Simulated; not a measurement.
`[BH2][Zn][SiH2][ZnH]` + `[NH2][AlH2]` → `[BH2][Zn][NH2]` + `[AlH2][SiH2][ZnH]`  (redistribution)

Isolated molecules relaxed with PBE0-D4/def2-TZVP; ΔE leaves out vibrations. CCSD(T)/CBS is the MP2 limit (def2-TZVPP, def2-QZVPP) plus CCSD(T) − MP2 in def2-TZVPP, frozen cores. This one scheme is used for every species. DFT in def2-TZVPP. Scalar relativity is left out up to krypton. One conformer a species, not always the lowest.

`[BH2][Zn][SiH2][ZnH]`:

Cartesian coordinates in Å:
```
B -1.186 2.589 1.027
Zn -0.350 0.956 0.024
Si 0.598 -0.923 -1.096
Zn 0.987 -2.854 0.223
H -2.366 2.692 1.221
H -0.526 3.498 1.449
H 1.900 -0.528 -1.727
H -0.287 -1.320 -2.239
H 1.230 -4.109 1.117
```

`[NH2][AlH2]`:

```xyz
6

N    -0.589   -0.407   -0.606
Al    0.520    0.359    0.535
H    -1.238   -1.141   -0.374
H    -0.664   -0.172   -1.583
H     0.499   -0.141    2.037
H     1.472    1.501   -0.010
```

`[BH2][Zn][NH2]`:

```xyz
7

B    -0.425    0.852   -1.668
Zn    0.029   -0.055    0.097
N     0.448   -0.875    1.659
H    -1.294    0.454   -2.392
H     0.155    1.827   -2.057
H    -0.046   -1.662    2.046
H     1.134   -0.541    2.316
```

`[AlH2][SiH2][ZnH]`:

```xyz
8

Al   -1.605   -0.737    0.505
Si    0.409    0.626    0.479
Zn    1.769    0.185   -1.421
H    -2.918   -0.249   -0.247
H    -1.600   -2.176    1.181
H     1.233    0.381    1.704
H     0.063    2.081    0.469
H     2.650   -0.111   -2.670
```

CCSD(T)/CBS gives +0.91 eV.

(1) Another level gave +0.81 eV. Which?
A. HF/def2-TZVPP
B. CAM-B3LYP-D4/def2-TZVPP
C. revPBE/def2-TZVPP
D. RPA@PBE/def2-TZVPP

Largest T1 diagnostic among the species: 0.016.

Answers

(1) C. revPBE 0.81, RPA@PBE/def2-TZVPP 0.88, CAM-B3LYP-D4 0.93, HF/def2-TZVPP 1.03 eV.

From r2SCAN to r2SCAN0 (25 % exact exchange), in def2-TZVPP and without D4, ΔE moves by +0.06 eV. At CCSD(T), def2-SVP lies +0.17 eV from the extrapolated value and def2-TZVPP −0.02 eV.

Wall-clock times of runs on species here (6 to 9 atoms): CCSD(T)/def2-SVP single point, 0.87 s on 2 threads; CAM-B3LYP-D4/def2-TZVPP single point (4 runs), 1.6 to 3.8 s each on 2 to 4 threads, plus one NVIDIA H100 GPU for one of the runs; PBE0-D4/def2-TZVP relaxation (4 runs), 10 to 24 s each on 2 to 4 threads, plus one NVIDIA H100 GPU for one of the runs; CCSD(T)/def2-QZVPP single point, 77 s on 2 threads. They ran on various AMD EPYC and Arm Neoverse processors (where recorded). Some hosts and some GPUs were shared, so the times are rough. The program was a development build.
